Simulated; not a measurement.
Reactions of CH$_{9}$BSi$_{3}$ (`[SiH3]B1C[SiH]1[SiH3]`).

Gas-phase electronic energies from the program, PBE0-D4/def2-TZVP geometries. CCSD(T)/CBS is the MP2 limit (def2-TZVPP, def2-QZVPP) plus CCSD(T) − MP2 in def2-TZVPP, frozen cores. Functionals use def2-TZVPP. One conformer a species, not always the lowest.

```csv
reaction,CCSD(T)/CBS(def2) (kJ/mol)
`[SiH3]B1C[SiH]1[SiH3]` + `N=C(O)CO` → `OC/C(O)=N\[SiH3]` + `[SiH3][SiH]1BC1`,?
`[SiH3]B1C[SiH]1[SiH3]` + `O[SiH2]S` → `[SiH3]O[SiH2]S` + `[SiH3]B1C[SiH2]1`,-90
`[SiH3]B1C[SiH]1[SiH3]` + `[SiH3]C1=CN1` → `[SiH3]C1=CN1[SiH3]` + `[SiH3][SiH]1BC1`,-21
`[SiH3]B1C[SiH]1[SiH3]` + `OC(O)[SiH3]` → `OC([SiH3])O[SiH3]` + `[SiH3]B1C[SiH2]1`,-71
```

**Question.** Fill in the missing values. (An estimate is asked.)

**Answer.** The program gave: `[SiH3]B1C[SiH]1[SiH3]` + `N=C(O)CO` → `OC/C(O)=N\[SiH3]` + `[SiH3][SiH]1BC1`: -43.6 kJ/mol.

Largest T1 diagnostic: 0.015, for `[SiH3]B1C[SiH]1[SiH3]`.

Wall-clock times of runs on species here: CCSD(T)/def2-TZVPP single point (11 runs), 10 s to 13 min each. They ran on 2 to 4 threads of various AMD EPYC, Arm Neoverse and Intel Xeon processors, plus one NVIDIA H100 GPU for one of the runs. Shared hosts and GPUs; development build.
